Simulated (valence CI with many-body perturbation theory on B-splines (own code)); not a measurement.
# Bh36+: calculated level list

Level of theory: relativistic CI+MBPT: three valence electrons over a frozen Dirac-Fock core [Xe] 4f14, radial functions for each j: 9 s, 9 p, 10 d, 8 f, 5 g, 3 h, 1 i, with the one-electron correlation potential Σ1 (screened to all orders), the two-electron term Σ2, the three-electron term Σ3, Breit, model QED; selected single and double excitations, second order for the rest (own B-spline code, finite nucleus).

The last digits are not significant, and no measured levels were compared; by estimate large intervals hold to a few tenths of a per cent, small ones and those within an open d or f shell to about a per cent. Only levels of the ground parity were solved; by the run's estimate the other parity begins above the list, which can be wrong where configurations are misplaced.

Levels 1 to 19 of 19, with energies above the lowest level, (5d3/2^3) J=3/2. "Leading %" is the weight of the configuration and term that name the level; weights of strongly mixed levels are sums over their largest components and can fall short. In the jj column 3d3/2^4 stands for four electrons in 3d with j = 3/2.

```tsv
No.	Configuration	Term	J	E (cm⁻¹)	Leading %	Second component	g	Leading jj
1	5d³	²D	3/2	0	41	41 % 5d³ ⁴F	0.748	5d3/2^3 (99 %)
2	5d³	⁴F	5/2	224060	80	18 % 5d³ ²D	1.062	5d3/2^2 5d5/2 (99 %)
3	5d³	⁴P	3/2	236740	38	34 % 5d³ ⁴F	1.166	5d3/2^2 5d5/2 (99 %)
4	5d³	²H	9/2	249970	49	41 % 5d³ ²G	1.032	5d3/2^2 5d5/2 (100 %)
5	5d³	⁴P	1/2	250100	56	43 % 5d³ ²P	1.795	5d3/2^2 5d5/2 (100 %)
6	5d³	²G	7/2	250130	50	28 % 5d³ ⁴F	1.038	5d3/2^2 5d5/2 (99 %)
7	5d³	²D	5/2	306120	49	26 % 5d³ ⁴P	1.219	5d3/2^2 5d5/2 (98 %)
8	5d³	⁴F	7/2	469610	71	27 % 5d³ ²G	1.138	5d3/2 5d5/2^2 (99 %)
9	5d³	⁴F	9/2	482660	49	40 % 5d³ ²H	1.135	5d3/2 5d5/2^2 (99 %)
10	5d³	⁴P	3/2	491720	40	37 % 5d³ ²D	1.107	5d3/2 5d5/2^2 (100 %)
11	5d³	²P	1/2	498840	56	43 % 5d³ ⁴P	1.535	5d3/2 5d5/2^2 (100 %)
12	5d³	⁴P	5/2	499980	47	30 % 5d³ ²D	1.329	5d3/2 5d5/2^2 (98 %)
13	5d³	²H	11/2	505480	100		1.087	5d3/2 5d5/2^2 (100 %)
14	5d³	²D	5/2	524000	44	43 % 5d³ ²F	1.081	5d3/2 5d5/2^2 (99 %)
15	5d³	²F	7/2	524250	75	23 % 5d³ ²G	1.083	5d3/2 5d5/2^2 (99 %)
16	5d³	²D	3/2	571970	83	12 % 5d³ ²P	0.861	5d3/2 5d5/2^2 (98 %)
17	5d³	²G	9/2	727930	48	41 % 5d³ ⁴F	1.176	5d5/2^3 (99 %)
18	5d³	²P	3/2	757340	45	38 % 5d³ ²D	1.166	5d5/2^3 (99 %)
19	5d³	²D	5/2	781830	58	21 % 5d³ ²F	1.178	5d5/2^3 (98 %)
```

The ionisation energy to 5d² ³F2 of the next ion comes out as 1238.8 eV (NIST: 1237 ± 5 eV (theoretical)). All 19 levels together are meant to be complete up to 813110 cm⁻¹.

Run time: the run behind this needed 66 s of wall time on one thread of Arm Neoverse V2. The host was shared with other jobs.
